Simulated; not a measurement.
Computed with an electronic-structure code on PBE0-D4/def2-TZVP structures; ΔE is electronic, products minus reactants. CCSD(T)/CBS adds triple-zeta CCSD(T) − MP2 to the extrapolated MP2 energy (def2 sets, frozen cores). Functionals use def2-TZVPP. For Ge outer-core shells are correlated without core-valence functions, which leaves a few kJ/mol of doubt a bond. Scalar relativity is left out up to krypton. One conformer a species, not always the lowest.

`CN[SiH2]N` + `[CH3][GeH2][C]#CF` → `CN[SiH](N)F` + `C#[C][GeH2][CH3]`  (redistribution)

```json
{"level": "PBE-D4", "ΔE (kJ/mol)": "-273.0"}
{"level": "CAM-B3LYP", "ΔE (kJ/mol)": "-295.1"}
{"level": "HF/def2-QZVPP", "ΔE (kJ/mol)": "-309.9"}
{"level": "MP2/CBS(def2)", "ΔE (kJ/mol)": "-316.8"}
```

(1) What does CCSD(T)/CBS give? (Estimate.)

Largest T1 diagnostic among the species: 0.012.

## Answers

(1) Computed: -309.0 kJ/mol. The listed levels differ from it by 36.0, 13.9, -0.9, -7.8 kJ/mol.

Leaving LDA and LC-ωPBE aside and taking each functional with its dispersion term where it has one, the values, not all of them listed here, spread over 30.5 kJ/mol, from BHLYP-D4 to PBE-D4. From BLYP to BHLYP (50 % exact exchange), in def2-TZVPP and without D4, ΔE moves by −18.8 kJ/mol.

CCSD(T)/CBS has its own doubt, a few kJ/mol and more with outer-core shells, so smaller differences from it don't rank the levels.

Wall times of runs on species here (10 to 12 atoms): PBE-D4/def2-TZVPP single point (4 runs), 1.2 to 2.1 s each; PBE0-D4/def2-TZVP vibrational analysis (4 runs), 80 s to 1.9 min each. They ran on 4 threads of various AMD EPYC, Arm Neoverse and Intel Xeon processors. The hosts were shared, so the times are rough. The program was a development build.
